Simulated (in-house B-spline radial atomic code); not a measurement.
# Ionising Fm IV (Fm3+) with different functionals

Computed with a B-spline radial code for spherical atoms: four-component Dirac-Coulomb Hamiltonian, Fermi nucleus of rms radius 5.88517 fm, spin-restricted, spherical fractional occupations for the functionals, and exact exchange of hybrids averaged over the configuration. The ionisation energy is the difference of two self-consistent energies, [Rn] 5f11 → [Rn] 5f10, without Breit or QED terms; ε is the level of the shell that loses the electron (mean over j). The electron is taken from both j subshells in proportion to 2j + 1, so the result is a j average, not the step between ground levels.

```tsv
method	rung	ΔSCF (eV)	-ε(5f) (eV)
B3LYP	global hybrid	?	?
PBE0	global hybrid	?	?
HSE06	range-separated hybrid	42.20	36.41
LC-wPBE	range-separated hybrid	42.29	39.46
```

Question: What does PBE0 give?

Answer: ΔSCF 42.23 eV, and -ε(5f) = 36.85 eV.

Question: What does B3LYP give?

Answer: ΔSCF 42.30 eV, and -ε(5f) = 36.37 eV.

Question: Among the functionals, which spreads more, the ΔSCF values or the orbital energies?

Answer: The orbital energies: ΔSCF values span about 0.09 eV and the orbital energies 3.09 eV; here energy differences depend much less on the functional than eigenvalues do.

Question: How do they compare with the NIST value?

Answer: NIST lists 39.3 eV ± 0.4 (semi-empirical, ground level to ground level). Errors run from +2.90 to +3.00 eV. The correlated functionals all miss on the same side by more than they spread, so the cause is common to them (Breit-QED terms, spin polarisation, the choice among j levels, multiplet and fine-structure energies, or a listed next ion that isn't the cheapest removal here) and closeness doesn't rank the functionals.

Time and hardware: 4 timed runs behind this took 5.7 to 25 s of wall time each, on one thread (processor not recorded).
